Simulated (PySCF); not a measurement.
Task: Give a GFN2-xTB geometry of `c1(S)sc(OC(F)(F)F)cc1`.

Result: 
```
atom  x, y, z in Å
F1    -3.5908    1.4039    0.0294
C2    -2.5819    0.5465   -0.0009
F3    -2.8064   -0.2927   -1.0249
F4    -2.6691   -0.2066    1.1073
O5    -1.4491    1.2190   -0.1005
C6    -0.2657    0.4835   -0.1462
C7    -0.0437   -0.8526   -0.1061
C8     1.3357   -1.1598   -0.1835
C9     2.1213   -0.0536   -0.2792
S10    3.8696   -0.0322   -0.3938
S11    1.1830    1.4150   -0.2772
H12   -0.8092   -1.6019   -0.0253
H13    1.7223   -2.1613   -0.1693
H14    3.9833    1.2923   -0.4570
```

Any rigid rotation of these coordinates is as good. Atoms count from 1 in this order. The 3 C–C bonds span 1.355 Å (C6–C7, aromatic) to 1.415 Å (C7–C8, aromatic), a spread of 0.060 Å. Of the pairs four or more bonds apart, F4···C7 is among the closest relative to their van der Waals radii: 2.96 Å, 93 % of the sum of Bondi's values. The C–O distances run from 1.321 Å (C2–O5, drawn single) to 1.394 Å (O5–C6, drawn single), a spread of 0.073 Å. S10 (thiol sulfur) is bent (angle 95.8°).

Bonds between heavy atoms (Å): F1–C2 1.324, C2–F3 1.343, C2–F4 1.343, C2–O5 1.321, O5–C6 1.394, C6–C7 1.355, C7–C8 1.415, C8–C9 1.360, C9–S10 1.752, C9–S11 1.743, C6–S11 1.727.

Computed geometry: GFN2-xTB, gas phase.

Point group: Cs (tolerance 0.08 Å). No frequency check. The numbers are those of one conformer (C2–O5–C6–C7 0°, C8–C9–S10–H 180°).

Timing: the PBE0/pcSseg-1 NMR shielding run behind this (14 atoms in its input) took 40 s (wall time) on one thread (processor not recorded).
